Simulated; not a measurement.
Compare A (`[SiH3]N[CH2][GeH3]`) with its isomer B (`N[SiH2][CH2][GeH3]`).

Gas-phase electronic energies from the program, PBE0-D4/def2-TZVP geometries. CBS: MP2 limit from def2 TZ/QZ plus the TZ coupled-cluster correction, frozen cores. DFT in def2-TZVPP. B3LYP here is the variant with VWN-RPA as its local correlation; programs differ in this. For Ge outer-core shells are correlated without core-valence functions, which leaves a few kJ/mol of doubt a bond. Scalar relativity is left out up to krypton. One conformer a species, not always the lowest.

Task: Which is lower in electronic energy at CCSD(T)/CBS, and by how much? (Estimate.)

Result: the program gave: B, by 24.2 kcal/mol.

Task: Give E(B) − E(A) in kcal/mol with B3LYP, ωB97M-V, CCSD(T)/def2-TZVPP, CCSD/def2-TZVPP, MP2/def2-TZVPP, PBE0-D4, PBE-D4. (An estimate is asked.)

Result: Computed: B3LYP -21.7, ωB97M-V -23.9, CCSD(T)/def2-TZVPP -23.5, CCSD/def2-TZVPP -23.3, MP2/def2-TZVPP -24.6, PBE0-D4 -23.4, PBE-D4 -22.5. None reverses the order clearly.

Largest T1 diagnostic: 0.011.

In def2-TZVPP, CCSD(T) changes the Hartree–Fock value by −1.5 kcal/mol (the triples alone add −0.1 kcal/mol) and MP2 changes it by −2.6 kcal/mol. From PBE to PBE0 (25 % exact exchange), in def2-TZVPP and without D4, E(B) − E(A) moves by −0.9 kcal/mol.

Wall times of runs on species here (13 atoms): PBE-D4/def2-TZVPP single point (2 runs), 2.6 to 3.4 s each; B97M-V/def2-TZVPP single point, 6.5 s; PBE0-D4/def2-TZVP relaxation (2 runs), 52 to 55 s each; CCSD(T)/def2-TZVPP single point (2 runs), 3.9 to 5.3 min each. They ran on 4 threads of Arm Neoverse V1 or Arm Neoverse V2 (where recorded). Some hosts were shared, so the times are rough. The program was a development build.
